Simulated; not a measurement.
Molecule: pyrazole, C3H4N2, charge 0, multiplicity 1. SMILES: c1cn[nH]c1
Structure (B3LYP-D3(BJ)/def2-TZVP minimum search):
```
C
N 1 1.3538
H 2 1.0047 1 127.82
N 2 1.3442 3 119.07 1 180.00
C 4 1.3274 2 104.37 3 -180.00
H 1 1.0766 2 122.01 3 0.00
C 1 1.3768 6 131.82 2 180.00
H 7 1.0758 1 127.18 6 0.00
H 5 1.0780 4 119.70 2 -180.00
```
Charge 0, spin multiplicity 1.

Wanted: atomisation energy, in kcal/mol. Terms: UHF or UKS for open shells; six Cartesian d functions in 6-31G* and its kin unless marked 5d; non-relativistic; atomisation electronic, to ground-state atoms; valence correlation only; no spin-orbit coupling; no dispersion term unless named. CBS(X,Y): correlation extrapolated as X^-3; Hartree-Fock from the larger set (for Q and 5 zeta extrapolated as (X+1)exp(-9√X)). First-principles rows: single points at B3LYP-D3(BJ) geometries.

```
species     coefficient  E at B3LYP/6-31G*, Eh  E at B3LYP/def2-TZVPD, Eh
----------  -----------  ------------------------------  ----------------------------------
c1cn[nH]c1           -1                      -226.19840                          -226.29225
C atom               +3                       -37.84628                           -37.85953
H atom               +4                        -0.50027                            -0.50215
N atom               +2                       -54.58449                           -54.60405
```

Coupled cluster is a level with limits of its own, used here on species with T1 under 0.025 (0.045 for open shells) and stable references: CCSD(T)/CBS(cc-pVQZ,cc-pV5Z). Value to compare with, CCSD(T)/CBS(cc-pVQZ,cc-pV5Z): 935.9 kcal/mol. 1 Eh = 627.5095 kcal/mol.

Question: Work the quantity out at each level, and compare with CCSD(T)/CBS(cc-pVQZ,cc-pV5Z).

Answer: 
- B3LYP/6-31G*: the sum of coefficient times E is 1.48950 Eh, or 934.68 kcal/mol. Result: 934.7 kcal/mol. Its difference against CCSD(T)/CBS(cc-pVQZ,cc-pV5Z) is -1.2 kcal/mol.
- B3LYP/def2-TZVPD: the sum of coefficient times E is 1.49696 Eh, or 939.36 kcal/mol. Result: 939.4 kcal/mol. Its difference against CCSD(T)/CBS(cc-pVQZ,cc-pV5Z) is 3.5 kcal/mol.
